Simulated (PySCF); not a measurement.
A mixed set of molecules.

All values: CAM-B3LYP/def2-SVPD (PySCF) at GFN2-xTB geometries, gas phase, one conformer each. Core orbitals are frozen in the response; Δα² is half the sum of the squared differences of the principal polarisabilities.

Problem. Rank by HOMO energy, highest first.
A. `FCC#CCC(F)(F)F`
B. `CC[Si@@H]1CC[SiH2]O1`
C. `[SiH3]C[SiH2]C1COC1`
D. `C[C@@H]1C[P@]1(=O)P`
E. `N[SiH3]`
F. `C1CNC1`

Solution. F (-7.79 eV), D (-8.37 eV), C (-8.60 eV), E (-8.84 eV), B (-9.28 eV), A (-9.60 eV).

Problem. Rank by HOMO–LUMO gap, lowest first.
A. `C[C@@H]1C[P@]1(=O)P`
B. `[SiH3]C[SiH2]C1COC1`
C. `C[C@@H]1CN1`
D. `CC[Si@@H]1CC[SiH2]O1`
E. `C1CNC1`

Solution. A (9.03 eV), E (9.30 eV), B (9.52 eV), C (9.82 eV), D (10.47 eV).

All values together:

```json
{"SMILES": "N[SiH3]", "formula": "H5NSi", "μ (D)": "1.13", "HOMO (eV)": "-8.84", "LUMO (eV)": "0.99", "α (Å³)": "5.49", "Δα (Å³)": "0.57", "electrons": "26", "α per electron (Å³)": "0.211"}
{"SMILES": "FCC#CCC(F)(F)F", "formula": "C5H4F4", "μ (D)": "0.41", "HOMO (eV)": "-9.60", "LUMO (eV)": "0.76", "α (Å³)": "9.28", "Δα (Å³)": "5.18", "electrons": "70", "α per electron (Å³)": "0.133"}
{"SMILES": "CC[Si@@H]1CC[SiH2]O1", "formula": "C4H12OSi2", "μ (D)": "1.52", "HOMO (eV)": "-9.28", "LUMO (eV)": "1.19", "α (Å³)": "14.22", "Δα (Å³)": "3.46", "electrons": "72", "α per electron (Å³)": "0.198"}
{"SMILES": "[SiH3]C[SiH2]C1COC1", "formula": "C4H12OSi2", "μ (D)": "1.88", "HOMO (eV)": "-8.60", "LUMO (eV)": "0.92", "α (Å³)": "15.02", "Δα (Å³)": "3.30", "electrons": "72", "α per electron (Å³)": "0.209"}
{"SMILES": "C1CNC1", "formula": "C3H7N", "μ (D)": "1.33", "HOMO (eV)": "-7.79", "LUMO (eV)": "1.51", "α (Å³)": "6.35", "Δα (Å³)": "0.93", "electrons": "32", "α per electron (Å³)": "0.199"}
{"SMILES": "C[C@@H]1C[P@]1(=O)P", "formula": "C3H8OP2", "μ (D)": "3.73", "HOMO (eV)": "-8.37", "LUMO (eV)": "0.67", "α (Å³)": "12.96", "Δα (Å³)": "3.87", "electrons": "64", "α per electron (Å³)": "0.202"}
{"SMILES": "C[C@@H]1CN1", "formula": "C3H7N", "μ (D)": "1.76", "HOMO (eV)": "-8.34", "LUMO (eV)": "1.48", "α (Å³)": "6.44", "Δα (Å³)": "1.10", "electrons": "32", "α per electron (Å³)": "0.201"}
```

Conformers: `[CH3:1][CH2:2][Si@@H:3]1[CH2:4][CH2:5][SiH2:6][O:7]1` with C1–C2–Si3–C4 -67°, C2–Si3–C4–C5 -142°, Si3–C4–C5–Si6 30°, C4–C5–Si6–O7 -23°, C5–Si6–O7–Si3 5°; `[SiH3:1][CH2:2][SiH2:3][CH:4]1[CH2:5][O:6][CH2:7]1` with Si1–C2–Si3–C4 -57°, C2–Si3–C4–C5 -166°; `[CH3:1][C@@H:2]1[CH2:3][P@:4]1(=[O:5])[PH2:6]` with C3–P4–P6–H 106° and -163°.

Problem. How closely does the mean polarisability follow the number of electrons in this set?

Solution. The correlation coefficient is 0.90; α per electron runs from 0.133 to 0.211 Å³.

Run times: 7 timed runs behind this (TDDFT CAM-B3LYP/def2-SVPD; inputs of 7 to 19 atoms) needed 3.9 s to 1.8 min of wall time each (median 52 s), on one thread of various Arm Neoverse processors (where recorded). Some hosts were shared, so the times are rough.
